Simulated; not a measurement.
Values are calculated unless marked as measured or tabulated.
No, 102 electrons, occupied as [Rn] 5f14 7s2 (the NIST ground configuration).

Code: a radial shooting solver on a logarithmic mesh with Libxc functionals. Model: Dirac Kohn-Sham, PBEsol, spin-unpolarised, spherical densities, point nucleus.

Energy parts (eV):
part                       energy
total                 -1001474.05
kinetic                1320233.29
electron-nucleus      -2673935.46
Hartree                 367890.16
exchange-correlation    -15662.03

Orbitals (lengths in bohr, moments of r in powers of bohr; <r^-3> diverges for s and p1/2; r(max) is where P^2 peaks; r(90%) holds 90 % of the orbital's charge):
orbital  occ.  eigenvalue (eV)       <r^4>  <r^-3>    r(max)  r(90%)  small-component weight
1s1/2       2        -149952.6   1.096e-07       -  0.006597  0.0217                1.64e-01
2s1/2       2        -29167.55  0.00001405       -   0.04102  0.0763                3.95e-02
2p1/2       2        -28194.23   7.773e-06       -   0.02829  0.0654                3.96e-02
2p3/2       4        -21697.71  0.00001799   51740   0.03865  0.0810                3.18e-02
3s1/2       2        -7590.145   0.0005006       -    0.1167   0.186                1.37e-02
3p1/2       2        -7152.119   0.0004168       -    0.1074   0.178                1.37e-02
3p3/2       4        -5614.893   0.0007654   13440    0.1277   0.207                1.14e-02
3d3/2       4        -4959.231   0.0004711    2417   0.09730   0.184                1.13e-02
3d5/2       6        -4669.334   0.0005554    1738    0.1025   0.191                1.07e-02
4s1/2       2        -2040.858    0.009684       -    0.2587   0.386                5.18e-03
4p1/2       2        -1838.633    0.009624       -    0.2540   0.387                5.07e-03
4p3/2       4        -1417.512     0.01643    3753    0.2921   0.442                4.18e-03
4d3/2       4        -1108.285     0.01624   648.1    0.2785   0.442                3.96e-03
4d5/2       6        -1034.628     0.01865   451.4    0.2889   0.458                3.76e-03
4f5/2       6        -626.9768     0.01691   118.2    0.2400   0.448                3.42e-03
4f7/2       8        -606.2718     0.01805   109.0    0.2444   0.455                3.34e-03
5s1/2       2        -471.0845      0.1546       -    0.5240   0.769                1.83e-03
5p1/2       2        -386.9930      0.1776       -    0.5340   0.797                1.72e-03
5p3/2       4        -275.8447      0.3088   982.6    0.6094   0.915                1.37e-03
5d3/2       4        -155.4330      0.4678   146.4    0.6423    1.02                1.15e-03
5d5/2       6        -139.1822      0.5499   99.64    0.6656    1.06                1.07e-03
6s1/2       2         -63.6796       3.867       -     1.097    1.72                4.38e-04
6p1/2       2         -38.7087       6.415       -     1.188    1.95                3.47e-04
6p3/2       4         -22.1675       15.32   131.0     1.419    2.43                2.26e-04
5f5/2       6          -6.9451       4.479   14.12    0.7780    1.67                5.82e-04
5f7/2       8          -4.6144       6.154   12.41    0.7955    1.77                5.46e-04
7s1/2       2          -4.1795       414.6       -     3.102    5.57                3.83e-05
7p1/2       0          -1.2547        1932       -     4.187    8.16                1.72e-05
6d3/2       0          -0.5135        1313   3.740     2.278    7.05                4.32e-05

The highest occupied level is 7s1/2 at -4.179 eV. The density falls to 0.001 e/bohr^3 at r = 4.95 bohr. Summed over all electrons, <r^2> = 84.55 bohr^2, which gives a Langevin (diamagnetic) susceptibility term of -67 x 10^-6 cm^3/mol. For comparison, the ionisation energy in NIST's Atomic Spectra Database is 6.626 eV (measured). In exact Kohn-Sham theory the highest level is minus the ionisation energy, but local and semilocal functionals leave it too shallow, through self-interaction and a potential that decays too fast; potentials with the right tail come closer.

The calculation behind this needed 0.24 s on one thread (processor not recorded).
